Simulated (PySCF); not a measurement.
BClBr2, SMILES ClB(Br)Br. Heavy atoms are numbered as in [B:1]([Cl:2])([Br:3])[Br:4].

Coordinates come from a PBE0-D3(BJ)/def2-SVP optimisation.

Computed with PySCF with r2SCAN/def2-TZVPD.

Atomic charges (e), one atom of each kind:

| atom | meta-Löwdin | IAO |
|---|---|---|
| B1 | 0.04 | ? |
| Cl2 | -0.01 | ? |
| Br3 | -0.01 | ? |

Task: Some entries are withheld; supply them. (The exact figures need the calculation; the answer reports its results.)

Result: 
- B1, IAO: -0.04
- Cl2, IAO: -0.01
- Br3, IAO: 0.03
